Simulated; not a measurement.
Effect of the nuclear size on the thorium ion Th+, [Rn] 6d1 7s2. All-electron calculation, Dirac Kohn-Sham, LDA (Slater exchange, Perdew-Wang correlation), spin-unpolarised, spherical densities, finite nucleus; open shells fill j = l - 1/2 first; Fermi nuclear charge, rms radius 5.7848 fm. Program: a radial shooting solver on a logarithmic mesh with Libxc functionals. The rms radius is varied about that value; shifts are against it.

| rms radius (fm) | total energy shift (eV) | density at nucleus (e/bohr^3) | 1s1/2 shift (meV) | 2s1/2 shift (meV) | 6s1/2 shift (meV) | 6p1/2 shift (meV) | 7s1/2 shift (meV) | 6d3/2 shift (meV) | 7p1/2 (empty) shift (meV) |
|---|---|---|---|---|---|---|---|---|---|
| 4.9923 | -77.0 | 5.622e+06 | -30000 | -4950 | -13.5 | 1.42 | -1.58 | 1.46 | 0.598 |
| 5.5245 | -25.9 | 5.324e+06 | -10100 | -1660 | -4.53 | 0.475 | -0.530 | 0.489 | 0.201 |
| 5.7848 | 0 | 5.194e+06 | 0.000 | 0.000 | 0.000 | 0.000 | 0.000 | 0.000 | 0.000 |
| 6.0104 | 22.9 | 5.089e+06 | 8910 | 1470 | 4.00 | -0.419 | 0.468 | -0.432 | -0.177 |
| 6.7451 | 100 | 4.782e+06 | 39000 | 6420 | 17.5 | -1.83 | 2.05 | -1.89 | -0.776 |

Slopes of the eigenvalues against <r^2> in GHz/fm^2, as finite differences over the two radii next to the reference (eigenvalue slopes, not the field-shift constants of lines): 1s1/2 820000, 2s1/2 135000, 6s1/2 368, 6p1/2 -38.6, 7s1/2 43.1, 6d3/2 -39.8, 7p1/2 (empty) -16.3.

Cost: 5 timed runs behind this took 0.26 s of wall time each, on one thread (processor not recorded).
